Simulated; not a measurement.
Consider the redistribution: `[F][AlH][CH2][SiH3]` + `C[S][Zn][F]` → `C[S][AlH][F]` + `[F][Zn][CH2][SiH3]`.

Calculated with an electronic-structure code (gas phase, PBE0-D4/def2-TZVP geometries, no zero-point term in ΔE). CBS: MP2 limit from def2 TZ/QZ plus the TZ coupled-cluster correction, frozen cores. This one scheme is used for every species. Functionals use def2-TZVPP. Scalar relativity is left out up to krypton. One conformer a species, not always the lowest.

```json
{"level": "PBE-D4", "ΔE (kcal/mol)": "-5.4"}
{"level": "PBE0-D4", "ΔE (kcal/mol)": "-4.7"}
{"level": "r2SCAN", "ΔE (kcal/mol)": "-5.0"}
{"level": "PBE0", "ΔE (kcal/mol)": "-4.7"}
{"level": "CCSD(T)/def2-TZVPP", "ΔE (kcal/mol)": "-5.8"}
{"level": "MP2/def2-QZVPP", "ΔE (kcal/mol)": "-5.5"}
{"level": "SCS-MP2/def2-QZVPP", "ΔE (kcal/mol)": "-4.9"}
{"level": "CCSD/CBS(def2)", "ΔE (kcal/mol)": "-3.8"}
```

What does CCSD(T)/CBS give? (Best estimate.)

The calculation gave: -4.4 kcal/mol. The listed levels differ from it by -1.0, -0.3, -0.6, -0.3, -1.4, -1.1, -0.5, 0.6 kcal/mol.

Largest T1 diagnostic among the species: 0.015.

In def2-TZVPP, CCSD(T) changes the Hartree–Fock value by −4.1 kcal/mol (the triples alone add −0.6 kcal/mol) and MP2 by −4.8 kcal/mol.

Wall-clock times of runs on species here (7 to 10 atoms): PBE-D4/def2-TZVPP single point (4 runs), 1.8 to 3.6 s each; PBE0-D4/def2-TZVP vibrational analysis (3 runs), 71 s to 2.7 min each. They ran on 2 to 4 threads of Arm Neoverse V1 or Arm Neoverse V2 (where recorded). Some hosts were shared, and the program was a development build.
